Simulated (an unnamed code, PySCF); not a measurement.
Gas-phase reaction in SMILES: c1ccoc1 -> [c]1ccco1 + H atom (the C-H bond at the site shown breaks; other sites are not compared here)
Structures are relaxed separately at B3LYP-D3(BJ)/def2-TZVP in the unnamed code. Unstable Hartree-Fock reference: c1ccoc1. Markedly spin-contaminated UHF reference, which strains HF, MP2 and, less, CCSD(T): [c]1ccco1.

Property: bond dissociation energy (enthalpy at 298 K, with B3LYP-D3(BJ) rigid-rotor harmonic-oscillator terms from PySCF), in kcal/mol. Correlated levels leave the core frozen unless marked. UHF or UKS for open shells. Spin-orbit coupling is left out. No relativistic terms. 

```json
[
 {"level": "HF-D3(BJ)/def2-TZVPD", "program": "PySCF + dftd3", "bond dissociation energy (kcal/mol)": "93.8"},
 {"level": "PBE-D3(BJ)/def2-TZVPD", "program": "unnamed code + dftd3", "bond dissociation energy (kcal/mol)": "116.2"},
 {"level": "BLYP/def2-TZVPD", "program": "unnamed code", "bond dissociation energy (kcal/mol)": "116.2"},
 {"level": "revPBE/def2-TZVPD", "program": "unnamed code", "bond dissociation energy (kcal/mol)": "113.5"},
 {"level": "PBE0-D3(BJ)/def2-TZVPD", "program": "unnamed code + dftd3", "bond dissociation energy (kcal/mol)": "116.7"},
 {"level": "BHLYP-D4/def2-TZVPD", "program": "unnamed code + dftd4", "bond dissociation energy (kcal/mol)": "118.4"},
 {"level": "r2SCANh-D4/def2-TZVPD", "program": "unnamed code + dftd4", "bond dissociation energy (kcal/mol)": "114.9"},
 {"level": "CAM-B3LYP-D4/def2-TZVPD", "program": "unnamed code + dftd4", "bond dissociation energy (kcal/mol)": "119.6"},
 {"level": "LC-wPBE-D3(BJ)/def2-TZVPD", "program": "unnamed code + dftd3", "bond dissociation energy (kcal/mol)": "116.5"},
 {"level": "PBE-QIDH/def2-TZVPD", "program": "unnamed code", "bond dissociation energy (kcal/mol)": "118.2"},
 {"level": "MP2/cc-pVTZ", "program": "unnamed code", "bond dissociation energy (kcal/mol)": "130.9"},
 {"level": "SCS-MP2/STO-3G", "program": "unnamed code", "bond dissociation energy (kcal/mol)": "146.5"},
 {"level": "SCS-MP2/6-31G*", "program": "unnamed code", "bond dissociation energy (kcal/mol)": "124.6"},
 {"level": "CCSD/STO-3G", "program": "unnamed code", "bond dissociation energy (kcal/mol)": "127.4"}
]
```
